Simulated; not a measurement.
Ra2+, 86 electrons, occupied as [Rn] (the NIST ground configuration).

All-electron calculation, Dirac Kohn-Sham, LDA (Slater exchange, Perdew-Zunger correlation), spin-unpolarised, spherical densities, finite nucleus; Fermi nuclear charge, rms radius 5.7211 fm. Program: a radial shooting solver on a logarithmic mesh with Libxc functionals.

Energy parts (eV):
part                       energy
total                  -680973.27
kinetic                 814552.28
electron-nucleus      -1739930.77
Hartree                 256059.41
exchange-correlation    -11654.20

Orbitals (lengths in bohr, moments of r in powers of bohr; <r^-3> diverges for s and p1/2; r(90%) holds 90 % of the orbital's charge):
orbital  occ.  eigenvalue (eV)  r(90%)   <1/r>      <r>  <r^-3>
1s1/2       2        -103834.6  0.0269   113.3  0.01458       -
2s1/2       2        -19076.52  0.0954   28.39  0.06050       -
2p1/2       2        -18387.94  0.0829   28.38  0.04923       -
2p3/2       4        -15316.18  0.0957   21.64  0.05891   30060
3s1/2       2        -4740.195   0.232   10.37   0.1573       -
3p1/2       2        -4423.540   0.224   10.29   0.1481       -
3p3/2       4        -3724.479   0.248   8.519   0.1656    7311
3d3/2       4        -3207.324   0.223   8.425   0.1432    1295
3d5/2       6        -3062.213   0.229   8.051   0.1484    1022
4s1/2       2        -1171.097   0.493   4.438   0.3440       -
4p1/2       2        -1029.872   0.498   4.332   0.3431       -
4p3/2       4        -851.6433   0.548   3.717   0.3789    1877
4d3/2       4        -622.3050   0.561   3.533   0.3780   308.4
4d5/2       6        -589.1831   0.577   3.401   0.3891   237.0
4f5/2       6        -288.6464   0.602   3.112   0.3851   56.33
4f7/2       8        -280.4101   0.610   3.063   0.3907   53.00
5s1/2       2        -253.6356    1.04   1.931   0.7321       -
5p1/2       2        -200.8606    1.10   1.818   0.7674       -
5p3/2       4        -161.4740    1.21   1.591   0.8494   412.1
5d3/2       4         -84.6514    1.44   1.353   0.9791   53.00
5d5/2       6         -79.0675    1.48   1.305    1.010   40.08
6s1/2       2         -47.2472    2.38  0.7886    1.670       -
6p1/2       2         -33.1443    2.73  0.6878    1.894       -
6p3/2       4         -27.2892    3.08  0.6006    2.132   59.50

The highest occupied level is 6p3/2 at -27.289 eV. Summed over all electrons, <r^2> = 57.74 bohr^2, which gives a Langevin (diamagnetic) susceptibility term of -45.7 x 10^-6 cm^3/mol. The density falls to 0.001 e/bohr^3 at r = 3.93 bohr. For comparison, the ionisation energy in NIST's Atomic Spectra Database is 31 eV (theoretical). In exact Kohn-Sham theory the highest level is minus the ionisation energy, but local and semilocal functionals leave it too shallow, through self-interaction and a potential that decays too fast; potentials with the right tail come closer.

Time and hardware: the calculation behind this took 0.18 s of wall time on one thread (processor not recorded).
